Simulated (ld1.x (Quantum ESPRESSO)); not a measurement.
**lithium ultrasoft: all-electron and pseudo phase curves**

ld1.x (Quantum ESPRESSO) 7.5 input, shortened:

```
&input
   title='Li', zed=3., rel=0, dft='PBESOL', iswitch=3,
   config='[He] 2s0 2p0 3d-2'
 /
 &inputp
   pseudotype=3, tm=.true., lloc=-1, rcloc=1.00,
   nlcc=.false.
 /
6
1S  1  0   2.00   0.00  1.00  1.10  0.0
2S  2  0   0.00   0.00  1.00  1.10  0.0
2P  2  1   0.00   0.00  3.80  4.70  0.0
2P  2  1   0.00   0.10  3.80  4.70  0.0
3D  3  2  -2.00   0.45  3.40  4.15  0.0
3D  3  2  -2.00   1.55  3.40  4.15  0.0
 &test
   configts(1)='1s2 2s0 2p0'
 /
```

The phase is arctan(r·u′/u) with u = r·R(r), unwrapped; energies in Ry, scanned from -6 to 5 Ry. A pole is an energy at which the radial function vanishes at the test radius. The pseudo phase is shifted by a multiple of π to meet the all-electron one at the reference energy, and phase errors are pseudo minus all-electron; the curves can meet again beyond the range given. Levels narrower than the energy grid can be missing from the lists of poles.

```
channel  radius (bohr)  reference energy (Ry)  poles, all-electron            poles, pseudo  unbroken range about the reference energy with phases within 0.05 rad  phase error 1 Ry above the reference energy (rad)
      s           5.12                  -0.49    -0.39, 1.09, 3.45  -0.48, 0.36, 1.69, 4.32                                       not even at the reference energy                                             -0.469
      p           5.12                  -0.34    -0.22, 1.02, 3.08              -0.17, 4.02                                                           -0.4 to -0.3                                             +2.564
      d           5.12                   0.45     0.53, 2.19, 4.69         0.53, 1.34, 3.32                                                             0.4 to 0.5                                             -2.742
```

A Bessel basis up to 400 Ry misses an occupied level by 2.45 Ry, so cutoffs and ghosts were not judged. Its overlap operator is not positive definite in a basis up to 400 Ry (lowest eigenvalue p -234.70, d -12.21), so the file is unfit for use: the generalised eigenproblem breaks down once the basis is large enough, and its test numbers describe a broken file.

Phases in the p channel:

```csv
E (Ry),all-electron,pseudo
-6.00,1.489,1.489
-5.74,1.487,1.487
-5.48,1.485,1.485
-5.22,1.483,1.483
-4.96,1.480,1.481
-4.70,1.478,1.478
-4.44,1.475,1.475
-4.18,1.472,1.472
-3.92,1.468,1.469
-3.66,1.464,1.465
-3.40,1.460,1.461
-3.14,1.455,1.456
-2.88,1.449,1.451
-2.62,1.442,1.445
-2.36,1.434,1.437
-2.10,1.425,1.429
-1.84,1.412,1.418
-1.58,1.397,1.404
-1.32,1.375,1.386
-1.06,1.341,1.359
-0.80,1.278,1.308
-0.54,1.071,1.134
-0.28,-1.412,-1.383
-0.02,-1.838,-1.746
0.24,-2.538,-1.781
0.50,-4.312,-1.882
0.76,-4.604,-2.047
1.02,-4.712,-2.449
1.28,-4.791,-3.459
1.54,-4.896,-4.154
1.80,-5.221,-4.396
2.06,-7.198,-4.506
2.32,-7.658,-4.569
2.58,-7.765,-4.609
2.84,-7.819,-4.638
3.10,-7.857,-4.660
3.36,-7.892,-4.678
3.62,-7.932,-4.693
3.88,-7.995,-4.706
4.14,-8.150,-4.718
4.40,-9.372,-4.729
4.66,-10.698,-4.741
4.92,-10.859,-4.753
```

Cost: the calculation behind this took 1 s of wall time on one thread (processor not recorded).
